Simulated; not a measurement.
Results of a calculation; reference values are marked as such.
Ar2+, 16 electrons, occupied as [He] 2s2 2p4 3s2 3p4 4f2 (not the ground configuration).

Level of theory: non-relativistic Kohn-Sham, SCAN, spin-polarised, spherical densities, point nucleus; open shells are filled with parallel spins first; meta-GGA in the generalised Kohn-Sham scheme (a radial shooting solver on a logarithmic mesh with Libxc functionals).

Energy parts (eV):
part                      energy
total                 -13724.891
kinetic                13711.967
electron-nucleus      -31528.037
Hartree                 4826.767
exchange-correlation    -735.588

Orbitals (lengths in bohr, moments of r in powers of bohr; r(90%) holds 90 % of the orbital's charge):
[
 {"orbital": "1s up", "occ.": "1", "eigenvalue (eV)": "-3272.770", "r(90%)": "0.154"},
 {"orbital": "1s down", "occ.": "1", "eigenvalue (eV)": "-3264.256", "r(90%)": "0.153"},
 {"orbital": "2s up", "occ.": "1", "eigenvalue (eV)": "-412.2049", "r(90%)": "0.615"},
 {"orbital": "2s down", "occ.": "1", "eigenvalue (eV)": "-399.3370", "r(90%)": "0.620"},
 {"orbital": "2p up", "occ.": "3", "eigenvalue (eV)": "-352.3267", "r(90%)": "0.578"},
 {"orbital": "2p down", "occ.": "1", "eigenvalue (eV)": "-336.1896", "r(90%)": "0.587"},
 {"orbital": "3s up", "occ.": "1", "eigenvalue (eV)": "-81.8175", "r(90%)": "1.71"},
 {"orbital": "3s down", "occ.": "1", "eigenvalue (eV)": "-76.6739", "r(90%)": "1.74"},
 {"orbital": "3p up", "occ.": "3", "eigenvalue (eV)": "-64.5985", "r(90%)": "1.81"},
 {"orbital": "3p down", "occ.": "1", "eigenvalue (eV)": "-59.2747", "r(90%)": "1.85"},
 {"orbital": "4f up", "occ.": "2", "eigenvalue (eV)": "-7.4015", "r(90%)": "7.04"}
]

The highest occupied level is 4f up at -7.402 eV. The spin density at the nucleus is -0.412 e/bohr^3 (1s -6.564, 2s 4.800, 3s 1.352), a Fermi contact field of -21.6 T. Summed over all electrons, <r^2> = 61.92 bohr^2, which gives a Langevin (diamagnetic) susceptibility term of -49 x 10^-6 cm^3/mol. The density falls to 0.001 e/bohr^3 at r = 5.45 bohr.

Timing: the run behind this needed 0.19 s of wall time on one thread of Arm Neoverse N1. The host was shared, so the time is rough.
